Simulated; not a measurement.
Consider the isomerisation: `C[O][Al]([CH3])[SiH3]` → `[CH3][Al]([SiH3])[CH2]O`.

Computed with an electronic-structure code on PBE0-D4/def2-TZVP structures; ΔE is electronic, products minus reactants. CBS: MP2 limit from def2 TZ/QZ plus the TZ coupled-cluster correction, frozen cores. Functionals use def2-TZVPP. B3LYP here is the variant with VWN-RPA as its local correlation; programs differ in this. One conformer a species, not always the lowest.

```json
{"level": "PBE-D4", "ΔE (kcal/mol)": "36.4", "difference from CCSD(T)/CBS": "-2.1"}
{"level": "r2SCAN-D4", "ΔE (kcal/mol)": "39.1", "difference from CCSD(T)/CBS": "0.6"}
{"level": "B3LYP-D4", "ΔE (kcal/mol)": "39.4", "difference from CCSD(T)/CBS": "0.9"}
{"level": "r2SCAN", "ΔE (kcal/mol)": "39.1", "difference from CCSD(T)/CBS": "0.6"}
{"level": "PBE0", "ΔE (kcal/mol)": "36.9", "difference from CCSD(T)/CBS": "-1.6"}
{"level": "B3LYP", "ΔE (kcal/mol)": "39.3", "difference from CCSD(T)/CBS": "0.8"}
{"level": "HF/def2-TZVPP", "ΔE (kcal/mol)": "41.5", "difference from CCSD(T)/CBS": "3.0"}
{"level": "SCS-MP2/def2-TZVPP", "ΔE (kcal/mol)": "40.2", "difference from CCSD(T)/CBS": "1.7"}
{"level": "HF/def2-QZVPP", "ΔE (kcal/mol)": "41.7", "difference from CCSD(T)/CBS": "3.2"}
{"level": "SCS-MP2/def2-QZVPP", "ΔE (kcal/mol)": "39.9", "difference from CCSD(T)/CBS": "1.4"}
{"level": "CCSD(T)/CBS", "ΔE (kcal/mol)": "38.5", "difference from CCSD(T)/CBS": "0"}
```

Largest T1 diagnostic among the species: 0.013.

In def2-TZVPP, CCSD(T) changes the Hartree–Fock value by −2.4 kcal/mol (the triples alone add −0.2 kcal/mol) and MP2 changes it by −1.6 kcal/mol.

CCSD(T)/CBS has its own doubt, a few kJ/mol and more with outer-core shells, so smaller differences from it don't rank the levels.

Wall times of runs on species here (14 atoms): PBE-D4/def2-TZVPP single point (2 runs), 2.9 to 3.3 s each; PBE0-D4/def2-TZVPP single point (2 runs), 3.7 to 3.9 s each; B3LYP-D4/def2-TZVPP single point (2 runs), 6 to 6.5 s each; MP2/def2-QZVPP single point (2 runs), 28 to 30 s each; PBE0-D4/def2-TZVP vibrational analysis, 3.8 min; CCSD(T)/def2-TZVPP single point (2 runs), 7.6 to 13 min each. They ran on 4 threads of Arm Neoverse V2 or Intel Xeon Platinum 8259CL. The hosts were shared, and the program was a development build.
